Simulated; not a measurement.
Reactions of C3H11AlO, SMILES `C[OH+][AlH-]([CH3])[CH3]`.

Computed with an electronic-structure code on PBE0-D4/def2-TZVP structures; ΔE is electronic, products minus reactants. CCSD(T)/CBS is the MP2 limit (def2-TZVPP, def2-QZVPP) plus CCSD(T) − MP2 in def2-TZVPP, frozen cores. This one scheme is used for every species, atoms too. For atomizations the MP2-based limit and the directly extrapolated one differ by several kJ/mol either way, and by 10 to 25 for some Ge, Se and Sn compounds, so smaller differences from it don't rank the levels. Open shells (•) are unrestricted, without spin–orbit coupling. Spin–orbit coupling would lower the free atoms: a little for Al, C, O. One conformer a species, not always the lowest.

| reaction | CCSD(T)/def2-SVP (kJ/mol) | CCSD(T)/CBS(def2) (kJ/mol) |
| --- | --- | --- |
| CH₃OH + `[CH3][AlH][CH3]` → `C[OH+][AlH-]([CH3])[CH3]` | -105 | -92 |
| `C[OH+][AlH-]([CH3])[CH3]` → Al• + 3 C• + 11 H• + O• | 5430 | 5691 |
| `C[OH+][AlH-]([CH3])[CH3]` → `[CH3][Al-]([CH3])([CH3])[OH2+]` | -68 | -86 |
| `C[OH+][AlH-]([CH3])[CH3]` → `[CH2]` (triplet) + `[CH3][AlH-]([CH3])[OH2+]` | 378 | 389 |

Largest T1 diagnostic: 0.018, for Al•.

Wall-clock times of runs on species here: PBE0-D4/def2-TZVP vibrational analysis (6 runs), 1.9 s to 4.8 min each. They ran on 2 to 8 threads of various AMD EPYC and Arm Neoverse processors (where recorded), plus one NVIDIA H100 GPU for one of the runs. Some shared hosts and GPUs; development build.
